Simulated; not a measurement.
Os4+, configuration [Xe] 4f14 5d4 (the NIST ground configuration).

All-electron calculation, scalar-relativistic Kohn-Sham, r2SCAN, spin-polarised, spherical densities, finite nucleus; open shells are filled with parallel spins first (spin-orbit coupling, left out, can overturn this in heavy ions); meta-GGA in the generalised Kohn-Sham scheme; Fermi nuclear charge, rms radius 5.4126 fm. Program: a radial shooting solver on a logarithmic mesh with Libxc functionals.

Energy parts (eV):
part                       energy
total                  -469375.49
kinetic                 520075.38
electron-nucleus      -1159849.96
Hartree                 179582.42
exchange-correlation     -9183.33

Orbitals (lengths in bohr, moments of r in powers of bohr; r(max) is where P^2 peaks):
orbital  occ.  eigenvalue (eV)   r(max)
1s down     1        -73988.63  0.01103
1s up       1        -73988.61  0.01103
2s up       1        -12951.34  0.06338
2s down     1        -12950.90  0.06337
2p up       3        -11281.99  0.05219
2p down     3        -11281.66  0.05219
3s up       1        -3059.620   0.1786
3s down     1        -3059.584   0.1786
3p up       3        -2567.198   0.1772
3p down     3        -2567.127   0.1772
3d up       5        -2015.838   0.1446
3d down     5        -2015.594   0.1446
4s up       1        -688.1278   0.4048
4s down     1        -687.7994   0.4049
4p up       3        -525.8815   0.4249
4p down     3        -525.6000   0.4250
4d up       5        -323.3619   0.4346
4d down     5        -323.0195   0.4348
5s up       1        -140.2003   0.9156
5s down     1        -137.5294   0.9107
4f up       7         -98.7889   0.4068
5p up       3         -98.6533    1.030
4f down     7         -98.1739   0.4067
5p down     3         -95.0847    1.021
5d up       4         -49.8864    1.296
5d down     0         -45.0353    1.270
6s up       0         -41.1776    2.125
6s down     0         -36.6822    2.175
6p up       0         -30.8603    2.534

The highest occupied level is 5d up at -49.886 eV. The spin density at the nucleus is -28.66 e/bohr^3 (1s 0.02, 2s -3.81, 3s 1.05, 4s 5.91, 5s -31.82). Spin moment in Bohr magnetons: 4. The electron density at the nucleus is 1.788e+06 e/bohr^3 (large components only). For comparison, the ionisation energy in NIST's Atomic Spectra Database is 55 eV (theoretical). In exact Kohn-Sham theory the highest level is minus the ionisation energy, but local and semilocal functionals leave it too shallow, through self-interaction and a potential that decays too fast; potentials with the right tail come closer. The density falls to 0.001 e/bohr^3 at r = 3.14 bohr. Summed over all electrons, <r^2> = 32.42 bohr^2, which gives a Langevin (diamagnetic) susceptibility term of -25.7 x 10^-6 cm^3/mol.

The calculation behind this took 0.28 s of wall time on one thread (processor not recorded).
